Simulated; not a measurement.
`F[SiH2][SeH]` + `C1CO1` → `[SeH]C1CO1` + `F[SiH3]`  (formal exchange of groups at the Se–Si bond)

Calculated with an electronic-structure code (gas phase, PBE0-D4/def2-TZVP geometries, no zero-point term in ΔE). CCSD(T)/CBS is the MP2 limit (def2-TZVPP, def2-QZVPP) plus CCSD(T) − MP2 in def2-TZVPP, frozen cores. This one scheme is used for every species. Functionals use def2-TZVPP. B3LYP here is the variant with VWN-RPA as its local correlation; programs differ in this. HSE06 is defined as in plane-wave codes. For Se outer-core shells are correlated without core-valence functions, which leaves a few kJ/mol of doubt a bond. Scalar relativity is left out up to krypton. Each species was taken in one conformer, which may not be the lowest.

`F[SiH2][SeH]`:

Z-matrix (Å, degrees):
```
Si
Se 1 2.258
F 1 1.598 2 112.3
H 1 1.479 2 110.7 3 -119.2
H 1 1.479 2 106.0 3 117.8
H 2 1.469 1 92.7 3 77.5
```

`C1CO1`:

```xyz
7

C     0.456   -0.038    0.569
C    -0.526    0.041   -0.506
O     0.860   -0.027   -0.788
H     0.703    0.856    1.135
H     0.604   -0.981    1.091
H    -1.099   -0.844   -0.773
H    -1.000    0.993   -0.729
```

`[SeH]C1CO1`:

```xyz
8

Se   -1.139    1.146   -1.147
C    -0.413   -0.308   -0.087
C     0.992   -0.331    0.303
O     0.500   -1.111   -0.782
H    -1.707    1.842    0.016
H    -1.155   -0.842    0.501
H     1.297   -0.902    1.176
H     1.625    0.506    0.021
```

`F[SiH3]`:

Cartesian coordinates in Å:
```
F 0.881 1.081 0.698
Si -0.023 -0.028 -0.018
H 0.861 -1.127 -0.474
H -0.707 0.603 -1.171
H -1.012 -0.529 0.965
```

| level | ΔE (kJ/mol) | difference from CCSD(T)/CBS |
| --- | --- | --- |
| LDA (SPW92) | 111.7 | -1.7 |
| PBE-D4 | 111.3 | -2.1 |
| revPBE-D4 | 107.9 | -5.5 |
| BLYP-D4 | 104.4 | -9.0 |
| r2SCAN-D4 | 115.1 | 1.7 |
| B97M-V | 113.2 | -0.2 |
| PBE0-D4 | 115.7 | 2.3 |
| B3LYP-D4 | 109.4 | -4.0 |
| r2SCAN0-D4 | 118.3 | 4.9 |
| HSE06-D4 | 115.8 | 2.4 |
| BHLYP-D4 | 114.4 | 1.0 |
| CAM-B3LYP-D4 | 109.8 | -3.6 |
| ωB97X-V | 110.3 | -3.1 |
| ωB97M-V | 112.4 | -1.0 |
| B2PLYP | 109.9 | -3.5 |
| PBE-QIDH | 115.3 | 1.9 |
| revPBE | 112.1 | -1.3 |
| r2SCAN | 115.4 | 2.0 |
| PBE0 | 116.5 | 3.1 |
| B3LYP | 110.9 | -2.5 |
| r2SCANh | 116.8 | 3.4 |
| r2SCAN0 | 118.7 | 5.3 |
| HSE06 | 116.4 | 3.0 |
| BHLYP | 114.5 | 1.1 |
| CAM-B3LYP | 110.6 | -2.8 |
| LC-ωPBE | 115.5 | 2.1 |
| RPA@PBE/def2-TZVPP | 98.8 | -14.6 |
| HF/def2-SVP | 114.8 | 1.4 |
| MP2/def2-SVP | 107.3 | -6.1 |
| CCSD/def2-SVP | 107.4 | -6.0 |
| CCSD(T)/def2-SVP | 105.1 | -8.3 |
| HF/def2-TZVPP | 115.2 | 1.8 |
| MP2/def2-TZVPP | 107.9 | -5.5 |
| SCS-MP2/def2-TZVPP | 104.7 | -8.7 |
| CCSD/def2-TZVPP | 108.5 | -4.9 |
| MP2/def2-QZVPP | 111.8 | -1.6 |
| SCS-MP2/def2-QZVPP | 108.3 | -5.1 |
| HF/CBS(def2) | 115.4 | 2.0 |
| MP2/CBS(def2) | 114.5 | 1.1 |
| CCSD/CBS(def2) | 115.2 | 1.8 |
| CCSD(T)/CBS | 113.4 | 0 |

Largest T1 diagnostic among the species: 0.011.

From r2SCAN to r2SCAN0 (25 % exact exchange), in def2-TZVPP and without D4, ΔE moves by +3.3 kJ/mol. In def2-TZVPP, CCSD(T) changes the Hartree–Fock value by −8.4 kJ/mol (the triples alone add −1.8 kJ/mol) and MP2 changes it by −7.3 kJ/mol.

CCSD(T)/CBS has its own doubt, a few kJ/mol and more with outer-core shells, so smaller differences from it don't rank the levels.

Wall times of runs on species here (5 to 8 atoms): revPBE-D4/def2-TZVPP single point (4 runs), 0.5 to 3.6 s each; PBE0-D4/def2-TZVPP single point (4 runs), 0.55 to 4.2 s each; CAM-B3LYP-D4/def2-TZVPP single point (4 runs), 0.7 to 3.4 s each; HSE06-D4/def2-TZVPP single point (2 runs), 0.7 to 4.9 s each; MP2/def2-QZVPP single point (3 runs), 7 to 21 s each; PBE0-D4/def2-TZVP vibrational analysis (4 runs), 7.5 to 82 s each. They ran on 2 threads of AMD EPYC 9R45 (where recorded). Some hosts were shared with other jobs. The program was a development build.
